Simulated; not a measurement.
Species: C₂H₉FO₂, net charge 0, singlet state. 
Structure (B3LYP-D3(BJ)/def2-TZVP minimum search):
SMILES: OC.CO.F
```xyz
14

F      0.9918    -1.6308    -0.4268
H      0.4530    -1.3170     0.3174
C      1.0924     2.0622    -1.0975
O      0.1473     0.9998    -0.9975
H      1.9457     1.9088    -0.4306
H      0.5787     2.9777    -0.8089
H      1.4546     2.1729    -2.1230
H      0.5852     0.1622    -1.2175
C     -1.8247    -0.8886     1.3485
O     -0.4731    -0.4433     1.2232
H     -2.4363    -0.1282     1.8388
H     -1.8140    -1.7846     1.9661
H     -2.2589    -1.1303     0.3749
H     -0.4338     0.3221     0.6117
```
Charge 0, spin multiplicity 1.

PBE beside other levels, property by property. Valence correlation only, unless marked. UHF or UKS for open shells. No spin-orbit coupling. No relativistic terms. CBS(X,Y): correlation extrapolated as X^-3; Hartree-Fock from the larger set. The bracket is a focal-point correction in the basis named. Atomisation energies are electronic, to ground-state atoms; the column to compare with has the core term from cc-pwCVTZ added, other frozen-core levels have none. Vertical energies are electronic, to the SCF solution reached for that spin. The coupled-cluster column is a level with limits of its own: (a) RI-MP2/CBS(aug-cc-pVTZ,aug-cc-pVQZ)+[CCSD(T)-MP2]/aug-cc-pVTZ; (b) CCSD(T)/CBS(cc-pVTZ,cc-pVQZ).

| property | PBE/def2-TZVPD | B3LYP-D3(BJ)/def2-TZVPD (unnamed code + dftd3) | wB97X-V/def2-TZVPD | B2PLYP/def2-TZVPD | coupled cluster |
|---|---|---|---|---|---|
| vertical ionisation energy to the doublet (eV) | 9.92 | 10.50 | 11.00 | 11.04 | 11.36 (a) |
| vertical triplet-singlet gap (eV) | 6.43 | 7.06 | 7.65 | 7.42 | 7.59 (a) |
| atomisation energy (kcal/mol) | 1199.6 | 1183.8 | 1180.0 | 1168.0 | 1190.4 (b) |

As the rows show:
- vertical ionisation energy to the doublet: PBE lies 1.44 eV below coupled cluster.
- vertical triplet-singlet gap: PBE lies 1.16 eV below coupled cluster.
- atomisation energy: PBE lies 9.2 kcal/mol above coupled cluster.
